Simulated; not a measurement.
Minus the highest occupied eigenvalue as an estimate of the ionisation energy, Cm to Cm19+. The LB94 potential has the -1/r tail that LDA and GGA lack but no energy functional. All-electron calculation, Dirac Kohn-Sham, LB94 model potential, spin-unpolarised, spherical densities, finite nucleus; open shells fill j = l - 1/2 first; Fermi nuclear charge, rms radius 5.8153 fm. Program: a radial shooting solver on a logarithmic mesh with Libxc functionals.

| species | configuration | HOMO | -e(HOMO) (eV) | <r> (bohr) | IE, NIST (eV) | kind |
|---|---|---|---|---|---|---|
| Cm | [Rn] 5f7 6d1 7s2 | 6d3/2 | 6.083 | 2.78 | 5.992 | exp. |
| Cm+ | [Rn] 5f7 7s2 | 7s1/2 | 14.604 | 3.33 | 12.4 | semi-emp. |
| Cm2+ | [Rn] 5f8 | 5f7/2 | 22.977 | 1.28 | 20.1 | semi-emp. |
| Cm3+ | [Rn] 5f7 | 5f7/2 | 37.285 | 1.21 | 37.7 | semi-emp. |
| Cm4+ | [Rn] 5f6 | 5f5/2 | 54.596 | 1.13 | 51 | theory |
| Cm5+ | [Rn] 5f5 | 5f5/2 | 71.787 | 1.09 | 69 | theory |
| Cm6+ | [Rn] 5f4 | 5f5/2 | 90.065 | 1.06 | 97 | theory |
| Cm7+ | [Hg] 5f5 6p4 | 5f5/2 | 102.90 | 1.06 | 112 | theory |
| Cm8+ | [Hg] 5f5 6p3 | 5f5/2 | 119.30 | 1.05 | 128 | theory |
| Cm9+ | [Hg] 5f5 6p2 | 5f5/2 | 136.26 | 1.03 | 144 | theory |
| Cm10+ | [Hg] 5f4 6p2 | 5f5/2 | 157.10 | 1.01 | 167 | theory |
| Cm11+ | [Hg] 5f3 6p2 | 5f5/2 | 178.75 | 0.981 | 190 | theory |
| Cm12+ | [Hg] 5f2 6p2 | 5f5/2 | 201.19 | 0.958 | 213 | theory |
| Cm13+ | [Hg] 5f1 6p2 | 5f5/2 | 224.37 | 0.937 | 235 | theory |
| Cm14+ | [Hg] 5f1 6p1 | 5f5/2 | 245.16 | 0.927 | 253 | theory |
| Cm15+ | [Hg] 5f1 | 5f5/2 | 266.44 | 0.917 | 272 | theory |
| Cm16+ | [Hg] | 6s1/2 | 322.15 | 1.14 | 311 | theory |
| Cm17+ | [Xe] 4f14 5d10 6s1 | 6s1/2 | 343.17 | 1.13 | 332 | theory |
| Cm18+ | [Xe] 4f14 5d10 | 5d5/2 | 461.59 | 0.766 | 460 | theory |
| Cm19+ | [Xe] 4f14 5d9 | 5d5/2 | 491.19 | 0.758 | 489 | theory |

Reference values: NIST Atomic Spectra Database (exp. = measured, semi-emp. = semi-empirical, theory = theoretical value adopted there). Spin polarisation and multiplet splitting are left out.

Beside tabulated values, note that spin-unpolarised runs miss the spin-polarisation part of the exchange energy of open shells.

Timing: 20 timed runs behind this took 0.2 to 5.5 s of wall time each (median 0.25 s), on one thread (processor not recorded).
